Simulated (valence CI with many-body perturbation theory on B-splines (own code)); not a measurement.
**Sg LXXIII: calculated level list**

Computed by configuration interaction combined with many-body perturbation theory (CI+MBPT): six valence electrons over a frozen Dirac-Fock core [Ar] 3d10, radial functions for each j: 9 s, 9 p, 8 d, 6 f, 3 g, 1 h, with the one-electron correlation potential Σ1 (screened to all orders), the two-electron term Σ2, the three-electron term Σ3, Breit, model QED; selected single and double excitations, second order for the rest, scaled by the run's own slope (own B-spline code, finite nucleus).

The last digits are not significant, and no measured levels were compared; by estimate large intervals hold to a few tenths of a per cent, small ones and those within an open d or f shell to about a per cent. Among the levels kept, up to 700 cm⁻¹ of a level comes from second order outside the variational space, and about a tenth of that is noise between levels of different J, which matters for small intervals.

Levels 1 to 41 of 41, with energies above the lowest level, (4s^2 4p1/2^2 4p3/2^2) J=2. "Leading %" is the weight of the configuration and term that name the level; weights of strongly mixed levels are sums over their largest components and can fall short, and the name can then belong to a minority configuration. In the jj column 3d3/2^4 stands for four electrons in 3d with j = 3/2. Lifetimes count E1, E2, E3, M1 and M2 decay at the calculated energies, and are blank where another channel may lead or the interval is too uncertain; long ones can be off by a factor of two.

| No. | Configuration | Term | J | E (× 10³ cm⁻¹) | Leading % | g | Lifetime | Leading jj |
| --- | --- | --- | --- | --- | --- | --- | --- | --- |
| 1 | 4s2.4p4 | 3P | 2 | 0.00 | 67 | 1.325 |  | 4s^2 4p1/2^2 4p3/2^2 (100 %) |
| 2 | 4s2.4p4 | 1S | 0 | 119.76 | 66 |  | 86.4 ms | 4s^2 4p1/2^2 4p3/2^2 (100 %) |
| 3 | 4s2.4p3.4d | 3D° | 2 | 2212.8 | 33 | 1.045 | 21.8 ps | 4s^2 4p1/2^2 4p3/2 4d3/2 (100 %) |
| 4 | 4s2.4p3.4d | 3P° | 0 | 2254.3 | 65 |  | 13.3 s | 4s^2 4p1/2^2 4p3/2 4d3/2 (100 %) |
| 5 | 4s2.4p3.4d | 3D° | 1 | 2267.2 | 35 | 1.080 | 9.30 ps | 4s^2 4p1/2^2 4p3/2 4d3/2 (100 %) |
| 6 | 4s2.4p3.4d | 3F° | 3 | 2269.6 | 27 | 1.069 | 69.1 ps | 4s^2 4p1/2^2 4p3/2 4d3/2 (99 %) |
| 7 | 4s2.4p3.4d | 3F° | 4 | 3265.5 | 52 | 1.243 | 89.5 ns | 4s^2 4p1/2^2 4p3/2 4d5/2 (100 %) |
| 8 | 4s2.4p3.4d | 3D° | 2 | 3331.8 | 34 | 1.216 | 993 fs | 4s^2 4p1/2^2 4p3/2 4d5/2 (99 %) |
| 9 | 4s2.4p3.4d | 3D° | 3 | 3462.4 | 47 | 1.215 | 355 fs | 4s^2 4p1/2^2 4p3/2 4d5/2 (99 %) |
| 10 | 4s2.4p3.4d | 3D° | 1 | 3517.3 | 32 | 1.067 | 563 fs | 4s^2 4p1/2^2 4p3/2 4d5/2 (99 %) |
| 11 | 4s2.4p2.4d2 | 3F | 2 | 4470.2 | 41 | 0.772 | 7.78 ps | 4s^2 4p1/2^2 4d3/2^2 (100 %) |
| 12 | 4s2.4p2.4d2 | 3P | 0 | 4598.6 | 59 |  | 6.17 ps | 4s^2 4p1/2^2 4d3/2^2 (99 %) |
| 13 | 4s2.4p4 | 3P | 1 | 5457.9 | 99 | 1.486 | 194 ps | 4s^2 4p1/2 4p3/2^3 (99 %) |
| 14 | 4s2.4p4 | 1D | 2 | 5503.6 | 64 | 1.141 | 50.2 ps | 4s^2 4p1/2 4p3/2^3 (95 %) |
| 15 | 4s2.4p2.4d2 | 3F | 3 | 5564.8 | 31 | 1.066 | 959 fs | 4s^2 4p1/2^2 4d3/2 4d5/2 (91 %) |
| 16 | 4s2.4p2.4d2 | 1G | 4 | 5589.6 | 20 | 1.034 | 2.24 ps | 4s^2 4p1/2^2 4d3/2 4d5/2 (77 %) |
| 17 | 4s2.4p2.4d2 | 3P | 2 | 5623.3 | 20 | 1.139 | 721 fs | 4s^2 4p1/2^2 4d3/2 4d5/2 (93 %) |
| 18 | 4s2.4p2.4d2 | 3P | 1 | 5661.3 | 38 | 1.498 | 593 fs | 4s^2 4p1/2^2 4d3/2 4d5/2 (99 %) |
| 19 | 4s2.4p3.4f | 3F | 3 | 5786.0 | 30 | 0.983 | 546 fs | 4s^2 4p1/2^2 4p3/2 4f5/2 (91 %) |
| 20 | 4s2.4p3.4f | 3F | 2 | 5837.4 | 35 | 0.922 | 662 fs | 4s^2 4p1/2^2 4p3/2 4f5/2 (91 %) |
| 21 | 4s2.4p3.4f | 3D | 1 | 5852.8 | 59 | 0.485 | 769 fs | 4s^2 4p1/2^2 4p3/2 4f5/2 (99 %) |
| 22 | 4s2.4p3.4f | 3G | 4 | 5905.2 | 23 | 1.064 | 362 fs | 4s^2 4p1/2^2 4p3/2 4f5/2 (73 %) |
| 23 | 4s2.4p3.4f | 3G | 5 | 6148.0 | 52 | 1.192 | 1.35 ps | 4s^2 4p1/2^2 4p3/2 4f7/2 (100 %) |
| 24 | 4s2.4p3.4f | 3F | 3 | 6151.3 | 33 | 1.143 | 1.49 ps | 4s^2 4p1/2^2 4p3/2 4f7/2 (99 %) |
| 25 | 4s2.4p3.4f | 3F | 4 | 6165.1 | 44 | 1.151 | 1.49 ps | 4s^2 4p1/2^2 4p3/2 4f7/2 (89 %) |
| 26 | 4s2.4p3.4f | 1D | 2 | 6255.0 | 28 | 1.043 | 1.52 ps | 4s^2 4p1/2^2 4p3/2 4f7/2 (97 %) |
| 27 | 4s2.4p2.4d2 | 3F | 4 | 6770.1 | 32 | 1.176 | 288 fs | 4s^2 4p1/2^2 4d5/2^2 (95 %) |
| 28 | 4s2.4p2.4d2 | 3P | 2 | 6800.0 | 22 | 1.187 | 306 fs | 4s^2 4p1/2^2 4d5/2^2 (97 %) |
| 29 | 4s2.4p2.4d2 | 3P | 0 | 6913.2 | 62 |  | 307 fs | 4s^2 4p1/2^2 4d5/2^2 (99 %) |
| 30 | 4s.4p5 | 3P° | 2 | 7081.1 | 94 | 1.480 | 129 fs | 4s 4p1/2^2 4p3/2^3 (94 %) |
| 31 | 4s.4p5 | 1P° | 1 | 7246.2 | 55 | 1.173 | 68.7 fs | 4s 4p1/2^2 4p3/2^3 (86 %) |
| 32 | 4s2.4p3.4d | 3F° | 2 | 7608.6 | 44 | 1.026 | 38.0 ps | 4s^2 4p1/2 4p3/2^2 4d3/2 (99 %) |
| 33 | 4s2.4p3.4d | 5D° | 1 | 7612.7 | 43 | 1.018 | 745 fs | 4s^2 4p1/2 4p3/2^2 4d3/2 (97 %) |
| 34 | 4s2.4p3.4d | 5D° | 0 | 7623.0 | 55 |  | 10.4 ps | 4s^2 4p1/2 4p3/2^2 4d3/2 (99 %) |
| 35 | 4s2.4p3.4d | 3G° | 3 | 7660.2 | 36 | 1.056 | 3.31 ps | 4s^2 4p1/2 4p3/2^2 4d3/2 (98 %) |
| 36 | 4s2.4p3.4d | 3G° | 4 | 7700.2 | 49 | 1.036 | 273 ps | 4s^2 4p1/2 4p3/2^2 4d3/2 (98 %) |
| 37 | 4s2.4p3.4d | 3F° | 2 | 7787.1 | 69 | 0.791 | 823 fs | 4s^2 4p1/2 4p3/2^2 4d3/2 (99 %) |
| 38 | 4s2.4p3.4d | 3D° | 3 | 7892.0 | 34 | 1.154 | 43.0 fs | 4s^2 4p1/2 4p3/2^2 4d3/2 (97 %) |
| 39 | 4s2.4p3.4d | 3D° | 2 | 7911.2 | 28 | 1.196 | 38.6 fs | 4s^2 4p1/2 4p3/2^2 4d3/2 (85 %) |
| 40 | 4s2.4p3.4d | 3P° | 1 | 7942.4 | 38 | 1.518 | 28.9 fs | 4s^2 4p1/2 4p3/2^2 4d3/2 (90 %) |
| 41 | 4s2.4p2.4d.4f | 3H° | 4 | 7955.1 | 40 | 0.827 | 10.7 ps | 4s^2 4p1/2^2 4d3/2 4f5/2 (98 %) |

The ionisation energy to 4s2.4p3 2P°_3/2 of the next ion comes out as 5592.7 eV (NIST: 5590 ± 70 eV (theoretical)). All 41 levels together are meant to be complete up to 8008.3 × 10³ cm⁻¹.

The run behind this took 17 min of wall time on one thread of Intel Xeon at 2.3 GHz. The host was shared with other jobs.
